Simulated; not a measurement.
Pa II, configuration [Rn] 5f2 6d1 7p1 (not the ground configuration).

All-electron calculation, Dirac Kohn-Sham, PBE, spin-unpolarised, spherical densities, point nucleus; open shells are shared between the two j in proportion to 2j + 1. Program: a radial shooting solver on a logarithmic mesh with Libxc functionals.

Energy parts (hartree):
| part | energy |
|---|---|
| total | -27301.6248 |
| kinetic | 33309.3573 |
| electron-nucleus | -70322.7934 |
| Hartree | 10180.7435 |
| exchange-correlation | -468.9321 |

Orbitals (lengths in bohr, moments of r in powers of bohr; <r^-3> diverges for s and p1/2; r(max) is where P^2 peaks):
orbital      occ.  eigenvalue (hartree)  <r^-3>       <r^4>      <r>    r(max)
1s1/2           2             -4145.363       -   2.070e-07  0.01386  0.008271
2s1/2           2             -771.1338       -  0.00002828  0.05744   0.04933
2p1/2           2             -743.1221       -  0.00001625  0.04660   0.03532
2p3/2           4             -609.8100   33950  0.00003017  0.05670   0.04413
3s1/2           2             -194.0802       -    0.001007   0.1495    0.1392
3p1/2           2             -181.3976       -   0.0008570   0.1406    0.1290
3p3/2           4             -150.7699    8381    0.001346   0.1588    0.1465
3d3/2           4             -130.6905    1489   0.0008547   0.1370    0.1128
3d5/2           6             -124.4445    1153   0.0009731   0.1424    0.1174
4s1/2           2             -49.26574       -     0.02059   0.3256    0.3101
4p1/2           2             -43.57952       -     0.02107   0.3242    0.3062
4p3/2           4             -35.64072    2195     0.03182   0.3605    0.3404
4d3/2           4             -26.58510   364.8     0.03371   0.3579    0.3284
4d5/2           6             -25.12164   275.1     0.03781   0.3688    0.3383
4f5/2           6             -13.23346   67.23     0.04149   0.3597    0.2888
4f7/2           8             -12.85625   63.01     0.04390   0.3651    0.2931
5s1/2           2             -11.04065       -      0.3812   0.6826    0.6473
5p1/2           2              -8.85888       -      0.4628   0.7117    0.6672
5p3/2           4              -7.01269   508.5      0.7061   0.7909    0.7390
5d3/2           4              -3.82985   69.05       1.238   0.8915    0.8026
5d5/2           6              -3.55775   51.35       1.407   0.9200    0.8264
6s1/2           2              -1.93451       -       9.336    1.512     1.387
6p1/2           2              -1.31192       -       15.30    1.693     1.518
6p3/2           4              -1.01059   79.99       25.68    1.922     1.710
5f5/2    0.857143              -0.35850   4.993       20.67    1.543     1.103
6d3/2         0.4              -0.33427   5.578       158.6    2.883     2.320
5f7/2     1.14286              -0.33224   4.526       24.20    1.592     1.125
6d5/2         0.6              -0.31287   3.986       190.3    3.016     2.419
7p1/2    0.333333              -0.24411       -       854.1    4.640     4.121
7p3/2    0.666667              -0.21069   9.127        1302    5.183     4.654

The highest occupied level is 7p3/2 at -5.733 eV. The density falls to 0.001 e/bohr^3 at r = 5.08 bohr. Summed over all electrons, <r^2> = 92.13 bohr^2, which gives a Langevin (diamagnetic) susceptibility term of -73 x 10^-6 cm^3/mol.

Run time: the run behind this needed 0.25 s of wall time on one thread (processor not recorded).
